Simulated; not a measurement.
Isomers of CH₅FSeSi, relaxed with PBE0-D4/def2-TZVP; electronic energies, one conformer each and not always the lowest. Functionals use def2-TZVPP; CBS adds triple-zeta CCSD(T) − MP2 to the MP2 limit of def2-TZVPP and def2-QZVPP.

Outer-core shells of Se are correlated without core-valence functions. Scalar relativity is left out up to krypton. Spin–orbit coupling is left out.

Task: Order them by energy at frozen-core CCSD(T)/CBS, lowest first. (An estimate is asked.)
A. `FC([SiH3])[SeH]`
B. `C[SiH](F)[SeH]`
C. `FC[Se][SiH3]`

Result: B (0.0 kJ/mol), C (289.1 kJ/mol), A (361.0 kJ/mol).

Task: How do PBE-D4, PBE0-D4, B2PLYP, ωB97M-V place them (kJ/mol, against `C[SiH](F)[SeH]`)? (Best estimate.)

Result: the program gave:
```
           isomer  PBE-D4  PBE0-D4  B2PLYP  ωB97M-V
`FC([SiH3])[SeH]`   337.1    350.9   356.2    354.8
   `FC[Se][SiH3]`   266.6    276.5   283.7    285.0
```

Wall times of runs on species here: CCSD(T)/def2-TZVPP single point (3 runs), 82 s to 2.1 min each. They ran on 4 threads of various AMD EPYC and Arm Neoverse processors. Shared hosts; development build.
